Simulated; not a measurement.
Species: Rf. Configuration: [Rn] 5f14 6d2 7s2. All-electron calculation, scalar-relativistic Kohn-Sham, PBE, spin-polarised, spherical densities, finite nucleus; open shells are filled with parallel spins first (spin-orbit coupling, left out, can overturn this in heavy ions); Fermi nuclear charge, rms radius 5.95 fm (estimated from 0.836 A^(1/3) + 0.57 fm); hard spherical wall at 12 bohr. Program: a radial shooting solver on a logarithmic mesh with Libxc functionals. Some entries of the table are withheld. Estimate them.

orbital,occ.,eigenvalue (eV),r(max) (bohr)
1s down,1,-157645.1,0.006353
1s up,1,-157645.1,0.006353
2s up,1,-30978.97,0.03947
2s down,1,-30978.94,0.03947
2p up,3,-24411.88,0.03521
2p down,3,-24411.86,0.03521
3s up,1,-8117.955,0.1129
3s down,1,-8117.952,0.1129
3p up,3,-6343.173,0.1190
3p down,3,-6343.170,0.1190
3d up,5,-5089.214,0.09804
3d down,5,-5089.202,0.09804
4s up,1,-2212.027,0.2503
4s down,1,-2212.011,0.2503
4p up,3,-1635.525,0.2739
4p down,3,-1635.510,0.2739
4d up,5,-1157.536,0.2764
4d down,5,-1157.518,0.2764
4f up,7,-686.8636,0.2350
4f down,7,-686.8485,0.2350
5s up,1,-523.4861,0.5051
5s down,1,-523.4486,0.5051
5p up,3,-336.3387,0.5695
5p down,3,-336.3115,0.5695
5d up,5,-169.3578,0.6317
5d down,5,-169.3340,0.6317
6s up,1,-77.1161,1.046
6s down,1,-76.8314,1.045
6p up,3,-33.5701,1.284
6p down,3,-32.9322,1.280
5f up,7,-17.4228,0.7415
5f down,7,-17.2611,0.7411
7s up,1,-6.1781,2.755
7s down,1,-5.2266,2.779
6d up,2,-2.4882,(1)
6d down,0,-1.5244,(2)
7p up,0,-1.3039,4.171
7p down,0,-0.7563,4.401
7d up,0,1.8769,7.656
7d down,0,2.2252,7.746
6f up,0,(3),7.860
6f down,0,(4),7.903

Answer. 
(1) 6d up r(max) (bohr): 1.958
(2) 6d down r(max) (bohr): 1.947
(3) 6f up eigenvalue (eV): 3.0855
(4) 6f down eigenvalue (eV): 3.3835

The run behind this needed 0.37 s of wall time on one thread (processor not recorded).
